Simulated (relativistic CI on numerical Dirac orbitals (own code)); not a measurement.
**Energy levels of Lv15+**

Calculated at this level of theory: Dirac-Coulomb-Breit CI, KLI orbitals optimised for each configuration, model QED, unscaled Slater integrals (own radial code, finite nucleus).

Configuration list (outside the closed core [Xe] 4f14 5d10): 5f¹⁴6s²6p⁶6d, 5f¹⁴6s²6p⁶7s, 5f¹⁴6s²6p⁶6f, 5f¹⁴6s²6p⁵6d², 5f¹⁴6s²6p⁶7p, 5f¹⁴6s²6p⁶5g, 5f¹⁴6s²6p⁶6g, 5f¹⁴6s²6p⁵6d6f, 5f¹⁴6s²6p⁶7d, 5f¹⁴6s6p⁶6d², 5f¹⁴6s²6p⁶8s, 5f¹³6s²6p⁶6d5g, 5f¹⁴6s²6p⁵6d7s, 5f¹³6s²6p⁶6d², 5f¹⁴6s²6p⁶8p, 5f¹⁴6s²6p⁵6d6g, 5f¹⁴6s²6p⁶7f, 5f¹⁴6s6p⁶6d6f, 5f¹³6s²6p⁶6d7s, 5f¹⁴6s²6p⁵6d7p, 5f¹⁴6s²6p⁶9s, 5f¹⁴6s²6p⁵6d5g, 5f¹⁴6p⁶6d³, 5f¹⁴6p⁵6d⁴. Double excitations out of closed p, d and f shells are left out; levels of such configurations are missing from the list, as are those of other unlisted configurations, and high levels can miss mixing partners. These lack a partner that the ground configuration has and come out too high: 5f¹⁴6s²6p⁵6d6f, 5f¹³6s²6p⁶6d5g, 5f¹⁴6s²6p⁵6d7s, 5f¹³6s²6p⁶6d², 5f¹⁴6s²6p⁵6d6g.

The lowest level is 5f¹⁴6s²6p⁶6d ²D3/2, with 100 % of that term; Hund's rules for 5f¹⁴6s²6p⁶6d give ²D with J = 3/2, in agreement.

```csv
No.,Configuration,Term,J,E (eV),%,Next component (%),jj configuration (%)
1,5f¹⁴6s²6p⁶6d,²D,3/2,0.000,100,,6d3/2 (100)
2,5f¹⁴6s²6p⁶6d,²D,5/2,8.171,100,,6d5/2 (100)
3,5f¹⁴6s²6p⁶7s,²S,1/2,36.271,99,,7s (99)
4,5f¹⁴6s²6p⁶7p,²P°,1/2,55.478,96,2 5f¹⁴6s²6p⁵6d² ²P°,7p1/2 (96)
5,6p⁵6d²(3F),⁴D°,3/2,60.189,44,24 ⁴F°,6p3/2^3 6d3/2^2 (97)
6,6p⁵6d²(3F),⁴D°,1/2,60.413,86,12 ²P°,6p3/2^3 6d3/2^2 (87)
7,6p⁵6d²(3F),⁴F°,5/2,61.613,36,22 ²D°,6p3/2^3 6d3/2^2 (94)
8,6p⁵6d²(3F),²G°,7/2,62.470,32,31 ⁴G°,6p3/2^3 6d3/2^2 (98)
9,6p⁵6d²(3P),⁴P°,3/2,65.393,27,26 ²P°,6p3/2^3 6d3/2^2 (93)
10,6p⁵6d²(3F),⁴D°,5/2,67.248,45,25 ⁴P°,6p3/2^3 6d3/2 6d5/2 (98)
11,6p⁵6d²(3F),⁴G°,9/2,68.693,69,17 ²G°,6p3/2^3 6d3/2 6d5/2 (99)
12,6p⁵6d²(3P),⁴D°,7/2,68.705,40,37 ⁴F°,6p3/2^3 6d3/2 6d5/2 (93)
13,6p⁵6d²(3F),⁴D°,3/2,69.581,41,37 ²D°,6p3/2^3 6d3/2 6d5/2 (92)
14,6p⁵6d²(1G),²F°,5/2,69.705,38,37 ⁴P°,6p3/2^3 6d3/2 6d5/2 (96)
15,6p⁵6d²(1G),²H°,11/2,70.294,60,40 ⁴G°,6p3/2^3 6d3/2 6d5/2 (95)
16,6p⁵6d²(3F),²G°,7/2,70.692,46,30 ²F°,6p3/2^3 6d3/2 6d5/2 (98)
17,6p⁵6d²(3P),²S°,1/2,71.590,31,30 ⁴P°,6p3/2^3 6d3/2 6d5/2 (98)
18,6p⁵6d²(3P),²D°,5/2,72.405,30,26 ⁴D°,6p3/2^3 6d3/2 6d5/2 (80)
19,6p⁵6d²(1D),²F°,7/2,72.419,34,30 ⁴D°,6p3/2^3 6d3/2 6d5/2 (96)
20,6p⁵6d²(3P),²D°,3/2,73.225,34,31 ⁴S°,6p3/2^3 6d3/2 6d5/2 (96)
21,5f¹⁴6s²6p⁶6f,²F°,5/2,73.433,31,29 5f¹⁴6s²6p⁵6d² ²F°,6p3/2^3 6d3/2 6d5/2 (63)
22,6p⁵6d²(1G),²G°,9/2,73.582,59,23 ⁴F°,6p3/2^3 6d3/2 6d5/2 (95)
23,5f¹⁴6s²6p⁶6f,²F°,7/2,76.394,48,24 5f¹⁴6s²6p⁵6d² ²F°,6p3/2^3 6d5/2^2 (50)
24,6p⁵6d²(3F),⁴G°,11/2,76.981,60,40 ²H°,6p3/2^3 6d5/2^2 (95)
25,6p⁵6d²(3F),²D°,3/2,77.417,48,23 ⁴F°,6p3/2^3 6d3/2 6d5/2 (92)
26,6p⁵6d²(1D),²D°,5/2,77.788,54,18 ⁴P°,6p3/2^3 6d5/2^2 (97)
27,6p⁵6d²(1G),²G°,9/2,78.935,49,39 ⁴F°,6p3/2^3 6d5/2^2 (94)
28,6p⁵6d²(1D),²P°,1/2,79.452,72,11 ⁴P°,6p3/2^3 6d3/2 6d5/2 (46)
29,6p⁵6d²(1D),²F°,7/2,80.645,40,28 ⁴D°,6p3/2^3 6d5/2^2 (74)
30,5f¹⁴6s²6p⁶7p,²P°,3/2,80.668,96,2 5f¹⁴6s²6p⁵6d² ²P°,7p3/2 (96)
31,6p⁵6d²(3P),²P°,1/2,80.950,58,26 ²S°,6p3/2^3 6d5/2^2 (55)
32,5f¹⁴6s²6p⁶6f,²F°,5/2,82.954,48,39 5f¹⁴6s²6p⁵6d² ²F°,6f5/2 (48)
33,5f¹⁴6s²6p⁶5g,²G,7/2,82.998,100,,5g7/2 (100)
34,5f¹⁴6s²6p⁶5g,²G,9/2,83.392,100,,5g9/2 (100)
35,6p⁵6d²(1S),²P°,3/2,84.303,60,23 ²D°,6p3/2^3 6d5/2^2 (98)
36,6p⁵6d²(3F),²F°,7/2,85.598,32,25 ²G°,6p3/2^3 6d5/2^2 (66)
37,6p⁵6d²(3P),²P°,3/2,87.139,55,12 ²D°,6p3/2^3 6d5/2^2 (87)
38,6p⁵6d²(3F),²D°,5/2,87.297,58,14 ⁴D°,6p3/2^3 6d5/2^2 (89)
39,5f¹⁴6s²6p⁵6d7s,⁴P°,1/2,96.154,90,5 ²P°,6p3/2^3 6d3/2 7s (98)
40,5f¹⁴6s²6p⁵6d7s,⁴P°,3/2,98.065,64,27 ⁴D°,6p3/2^3 6d3/2 7s (92)
41,5f¹⁴6s²6p⁵6d7s,⁴D°,5/2,99.523,36,33 ⁴F°,6p3/2^3 6d3/2 7s (98)
42,5f¹⁴6s²6p⁵6d7s,⁴F°,7/2,99.585,50,39 ²F°,6p3/2^3 6d3/2 7s (97)
43,5f¹⁴6s²6p⁵6d7s,²P°,1/2,99.931,72,24 ⁴D°,6p3/2^3 6d3/2 7s (94)
44,5f¹⁴6s²6p⁵6d7s,²D°,3/2,101.090,52,18 ⁴F°,6p3/2^3 6d3/2 7s (97)
45,5f¹⁴6s²6p⁵6d7s,²F°,5/2,101.180,55,17 ²D°,6p3/2^3 6d3/2 7s (96)
46,5f¹⁴6s²6p⁵6d7s,⁴F°,9/2,105.573,100,,6p3/2^3 6d5/2 7s (100)
47,5f¹⁴6s²6p⁵6d7s,²D°,5/2,107.351,53,37 ⁴P°,6p3/2^3 6d5/2 7s (96)
48,5f¹⁴6s²6p⁶7d,²D,3/2,108.203,99,1 5f¹⁴6s²6p⁵6d7p ²D,7d3/2 (99)
49,5f¹⁴6s²6p⁵6d7s,²F°,7/2,108.261,78,18 ⁴F°,6p3/2^3 6d5/2 7s (97)
50,5f¹⁴6s²6p⁵6d7s,²D°,3/2,108.577,49,40 ²P°,6p3/2^3 6d5/2 7s (97)
51,5f¹⁴6s²6p⁵6d7s,⁴D°,7/2,109.073,65,34 ²F°,6p3/2^3 6d5/2 7s (99)
52,5f¹⁴6s²6p⁵6d7s,²D°,5/2,110.984,58,28 ²F°,6p3/2^3 6d5/2 7s (98)
53,5f¹⁴6s²6p⁶7d,²D,5/2,111.937,99,1 5f¹⁴6s²6p⁵6d7p ²D,7d5/2 (99)
54,5f¹⁴6s²6p⁵6d7p,⁴D,1/2,115.377,74,21 ²P,6p3/2^3 6d3/2 7p1/2 (99)
55,5f¹⁴6s²6p⁵6d7s,²P°,1/2,117.152,66,26 ⁴D°,6p3/2^3 6d5/2 7s (90)
56,5f¹⁴6s²6p⁵6d7s,²P°,3/2,117.279,56,15 ²D°,6p3/2^3 6d5/2 7s (88)
57,5f¹⁴6s²6p⁵6d7p,⁴D,3/2,117.330,44,22 ⁴F,6p3/2^3 6d3/2 7p1/2 (94)
58,5f¹⁴6s²6p⁵6d7p,⁴P,1/2,118.345,49,21 ²S,6p3/2^3 6d3/2 7p1/2 (92)
59,5f¹³6d²(1D),²F°,7/2,118.369,33,28 ⁴F°,5f7/2^7 6d3/2^2 (98)
60,5f¹⁴6s²6p⁵6d7p,²G,7/2,118.605,37,30 ⁴G,6p3/2^3 6d3/2 7p1/2 (99)
61,5f¹⁴6s²6p⁵6d7p,⁴F,5/2,118.756,31,21 ²D,6p3/2^3 6d3/2 7p1/2 (99)
62,5f¹³6d²(3F),⁴D°,5/2,118.785,31,25 ⁴F°,5f7/2^7 6d3/2^2 (96)
63,5f¹³6d²(3F),⁴P°,3/2,119.047,33,24 ⁴D°,5f7/2^7 6d3/2^2 (95)
64,5f¹³6d²(3F),²I°,11/2,119.201,39,27 ⁴I°,5f7/2^7 6d3/2^2 (98)
65,5f¹³6d²(1D),²G°,9/2,119.341,28,26 ⁴H°,5f7/2^7 6d3/2^2 (99)
66,5f¹⁴6s²6p⁵6d7p,⁴D,3/2,119.953,27,24 ²P,6p3/2^3 6d3/2 7p1/2 (96)
67,5f¹⁴6s²6p⁵6d7p,²D,5/2,120.003,31,25 ²F,6p3/2^3 6d3/2 7p1/2 (98)
68,5f¹⁴6s²6p⁶8s,²S,1/2,121.644,98,1 5f¹⁴6s²6p⁵6d7p ⁴P,8s (98)
69,5f¹³6d²(1S),²F°,7/2,123.242,28,23 ⁴F°,5f7/2^7 6d3/2^2 (94)
70,5f¹⁴6s²6p⁵6d7p,⁴D,7/2,125.758,52,26 ⁴F,6p3/2^3 6d5/2 7p1/2 (98)
```

Energies count from the lowest computed level; ° marks odd parity. Percentages are summed over parent terms; the parents shown are those of the largest component, closed shells are left out there. Filled j subshells are mostly left out of the jj labels.

The mean weight of the leading LS term, summed over parents, in these 70 levels is 56 %, and that of the leading jj configuration (from the same eigenvectors) 92 %, so jj coupling describes them better and the LS labels are nominal.

At this charge energies of transitions that change n are usually good to better than 1 %, and those within a shell (Δn = 0) to a few per cent. Levels and lines within the n = 5 or 6 shells can be off by up to 10 % or somewhat more, and those that change n by about 2 %, since core polarisation is missing.

LS names give the leading component of a level, which can be under half, so a name can repeat, a term be missing and a line seem to break the LS rules.

The calculation behind this took 2.4 s on one thread of AMD EPYC 9R45 (Zen 5). The host was shared with other jobs.
